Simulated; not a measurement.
Species: Pu VI. Configuration: [Rn] 5f3.

Method: scalar-relativistic Kohn-Sham, exchange-only LDA, spin-polarised, spherical densities, point nucleus; open shells are filled with parallel spins first (spin-orbit coupling, left out, can overturn this in heavy ions); computed with a radial shooting solver on a logarithmic mesh with Libxc functionals.

Energy parts (hartree):
total: -29542.0443
kinetic: 35128.2950
electron-nucleus: -74969.2401
Hartree: 10763.2289
exchange: -464.3281

Orbitals (lengths in bohr, moments of r in powers of bohr; <r^-3> diverges for s and p1/2; r(90%) holds 90 % of the orbital's charge):
| orbital | occ. | eigenvalue (hartree) | <r^2> | <r> | <r^-3> | r(90%) |
|---|---|---|---|---|---|---|
| 1s down | 1 | -4497.330 | 0.0002458 | 0.01321 | - | 0.0245 |
| 1s up | 1 | -4497.330 | 0.0002458 | 0.01321 | - | 0.0245 |
| 2s up | 1 | -849.6230 | 0.003664 | 0.05545 | - | 0.0867 |
| 2s down | 1 | -849.6223 | 0.003664 | 0.05545 | - | 0.0867 |
| 2p up | 3 | -700.4323 | 0.003318 | 0.05201 | 52080 | 0.0851 |
| 2p down | 3 | -700.4317 | 0.003318 | 0.05201 | 52080 | 0.0851 |
| 3s up | 1 | -217.6351 | 0.02348 | 0.1432 | - | 0.210 |
| 3s down | 1 | -217.6216 | 0.02348 | 0.1432 | - | 0.210 |
| 3p up | 3 | -176.4758 | 0.02542 | 0.1480 | 12740 | 0.221 |
| 3p down | 3 | -176.4617 | 0.02542 | 0.1480 | 12740 | 0.221 |
| 3d up | 5 | -142.0601 | 0.02120 | 0.1347 | 1387 | 0.208 |
| 3d down | 5 | -142.0488 | 0.02120 | 0.1347 | 1387 | 0.208 |
| 4s up | 1 | -57.74261 | 0.1079 | 0.3093 | - | 0.442 |
| 4s down | 1 | -57.73237 | 0.1079 | 0.3093 | - | 0.442 |
| 4p up | 3 | -44.31600 | 0.1268 | 0.3343 | 3391 | 0.482 |
| 4p down | 3 | -44.30646 | 0.1268 | 0.3343 | 3390 | 0.482 |
| 4d up | 5 | -31.26169 | 0.1380 | 0.3464 | 337.9 | 0.512 |
| 4d down | 5 | -31.25116 | 0.1379 | 0.3463 | 337.9 | 0.512 |
| 4f up | 7 | -17.56829 | 0.1354 | 0.3405 | 76.27 | 0.526 |
| 4f down | 7 | -17.55349 | 0.1353 | 0.3404 | 76.28 | 0.526 |
| 5s up | 1 | -14.65452 | 0.4549 | 0.6381 | - | 0.900 |
| 5s down | 1 | -14.60469 | 0.4537 | 0.6372 | - | 0.898 |
| 5p up | 3 | -10.43819 | 0.5798 | 0.7190 | 831.1 | 1.02 |
| 5p down | 3 | -10.37485 | 0.5779 | 0.7177 | 835.7 | 1.02 |
| 5d up | 5 | -6.11598 | 0.7914 | 0.8356 | 68.73 | 1.21 |
| 5d down | 5 | -6.04019 | 0.7890 | 0.8342 | 69.20 | 1.21 |
| 6s up | 1 | -3.83804 | 2.039 | 1.354 | - | 1.91 |
| 6s down | 1 | -3.76404 | 2.059 | 1.360 | - | 1.92 |
| 6p up | 3 | -2.72587 | 2.896 | 1.612 | 161.5 | 2.28 |
| 6p down | 3 | -2.66839 | 2.945 | 1.625 | 157.1 | 2.31 |
| 5f up | 3 | -2.15266 | 1.621 | 1.175 | 8.404 | 1.81 |
| 5f down | 0 | -2.07415 | 1.653 | 1.184 | 8.346 | 1.84 |

The highest occupied level is 5f up at -58.577 eV. Spin moment in Bohr magnetons: 3. Summed over all electrons, <r^2> = 43.46 bohr^2, which gives a Langevin (diamagnetic) susceptibility term of -34.4 x 10^-6 cm^3/mol. The density falls to 0.001 e/bohr^3 at r = 3.24 bohr.

Cost: the calculation behind this took 0.41 s on one thread (processor not recorded).
